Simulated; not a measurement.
Energy difference R1 → P1 + P2, each structure at its B3LYP-D3(BJ)/def2-TZVP stationary point, reached from a drawn start (curvature not checked).
R1, F4Ta (SMILES [F][Ta]([F])([F])[F]) (charge 0, multiplicity 2):
```xyz
5

Ta    -0.00009    -0.00006     0.00049
F      1.24909     0.61666     1.25546
F      1.24895    -0.62473    -1.25062
F     -1.24372     0.64044    -1.24799
F     -1.25423    -0.63222     1.24276
```
P1, F3Ta (SMILES [F][Ta]([F])[F]) (charge 0, multiplicity 3):
| atom | x (Å) | y (Å) | z (Å) |
|---|---|---|---|
| Ta | 0.1268 | -0.0314 | -0.0007 |
| F | 1.9996 | 0.0303 | -0.0127 |
| F | -1.0293 | 1.4767 | 0.0013 |
| F | -1.0970 | -1.4756 | 0.0122 |
P2: F atom, charge 0, multiplicity 2.

P less R. No zero-point or thermal terms; open shells are unrestricted; no spin–orbit coupling. The spin states of the d-block species are the ones drawn and need not be the lowest.

Frozen-core correlation throughout. CBS: X⁻³ extrapolation of the correlation energy, Hartree–Fock from the larger set.

Programs: an electronic-structure code. All values are computed, each at the level named. Elements past Kr take the def2 small-core potentials, without spin–orbit coupling.

PBE/def2-TZVPP gives 6.597 eV for the reaction energy.

Predict the shift from PBE, with its sign, for: r2SCAN/def2-TZVPP, PBE0/def2-TZVPP, wB97M-V/def2-TZVPP, B2PLYP/def2-TZVPP, MP2/CBS(def2-TZVPP, def2-QZVPP), MP2/CBS(def2-TZVPP, def2-QZVPP) + ΔCCSD(T)/def2-TZVPP.

r2SCAN/def2-TZVPP -0.170; PBE0/def2-TZVPP -0.399; wB97M-V/def2-TZVPP -0.232; B2PLYP/def2-TZVPP -0.238; MP2/CBS(def2-TZVPP, def2-QZVPP) 0.126; MP2/CBS(def2-TZVPP, def2-QZVPP) + ΔCCSD(T)/def2-TZVPP -0.214 eV. 1 of 6 lie above PBE; the widest gap is to PBE0/def2-TZVPP.
